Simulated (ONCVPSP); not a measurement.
Before and after: ONCV potential for radium (Ra)

ONCVPSP 4.0.1 input, shortened (lines: element, Z, core and valence counts, functional; n l f; lmax; l rc ep ncon nbas qcut; lloc lpopt rc5 dvloc0; l nproj debl; icmod fcfact rcfact), LDA (Perdew-Zunger), scalar-relativistic:

```
  Ra 88.00   13    3        3      upf
    1    0    2.00
    2    0    2.00
    2    1    6.00
    3    0    2.00
    3    1    6.00
    3    2   10.00
    4    0    2.00
    4    1    6.00
    4    2   10.00
    4    3   14.00
    5    0    2.00
    5    1    6.00
    5    2   10.00
    6    0    2.00
    6    1    6.00
    7    0    2.00
    2
    0    2.25    0.00    3    7    4.40
    1    2.35    0.00    3    7    3.90
    2    2.50    0.06    4    9    3.80
    4    5    1.85    0.00
    0    2    2.80
    1    3    4.00
    2    2    3.30
    3    3.00    1.10
```

In the d channel the program set the typed energies aside and used 0.050, 3.350 Ha.

All-electron outer shells of the reference configuration (LDA (Perdew-Zunger), scalar-relativistic, ld1.x):

| shell | level (eV) | outermost node (bohr) | outermost maximum (bohr) |
| --- | --- | --- | --- |
| 6s | -35.18 | 0.86 | 1.51 |
| 6p | -16.70 | 0.98 | 1.84 |
| 7s | -3.42 | 1.99 | 4.00 |

Change: s: qcut 3.3.

Cutoffs: the cutoffs (Ha) at which the residual kinetic energy of the hardest occupied pseudo-wave falls to 1 and 0.1 mHa per electron; they do not see the model core or the augmentation charge, which bear on the density cutoff. Errors are all-electron minus pseudo energies relative to the spin-unpolarised reference configuration.

Question: What does the change do?

Answer: The potential gets harder (7.8 Ha and 20 Ha → 9.7 Ha and 32 Ha); of the 4 tests that both files solve, the error grows in 2 and shrinks in 1 by more than 15 % and 0.3 meV (median size 1.4 → 0.9 meV); neither file shows a bound ghost.

| quantity | base | changed |
| --- | --- | --- |
| cutoff, loose | 7.8 Ha | 9.7 Ha |
| cutoff, tight | 20 Ha | 32 Ha |
| loose cutoff by channel | s 7.8 Ha, p 6.4 Ha | s 9.7 Ha, p 6.4 Ha |
| bound ghosts | none | none |
| GHOST(+) flags under 300 eV | s at 40.0 eV, p at 247.7 eV | s at 32.1 eV, p at 247.7 eV |
| error for 6s2 6p6 7s1, meV [ΔE 5.65 eV] | -1.0 | -1.3 |
| error for 6s2 6p6 7s0, meV [ΔE 16.00 eV] | -3.2 | -5.7 |
| error for 6s2 6p6 7s1.5, meV [ΔE 2.26 eV] | -0.4 | -0.4 |
| error for 6s2 6p6 7s0 7p2, meV [ΔE 5.08 eV] | +1.8 | 0.0 |
| s: phases at 2.28 bohr within 0.05 rad from the reference energy up to (Ha; the scan ends near 5) | 1.1 | 0.9 |
| p: phases at 2.38 bohr within 0.05 rad from the reference energy up to (Ha; the scan ends near 5) | to the end of the scan | to the end of the scan |
| d: phases at 2.54 bohr within 0.05 rad from the reference energy up to (Ha; the scan ends near 5) | 4.9 | 4.9 |
| rms error of d²Exc/dni dnj with the model core, mHa | 3.52 | 3.23 |

Base: The cutoffs count occupied waves only; projector 3 of the p channel, the hardest unoccupied one, needs 34 Ha at the loose tolerance. Changed file: The cutoffs count occupied waves only; projector 3 of the p channel, the hardest unoccupied one, needs 34 Ha at the loose tolerance.

Timing: of two timed runs behind this, the shorter needed 5.1 s of wall time and the longer 5.2 s, on one thread (processor not recorded).
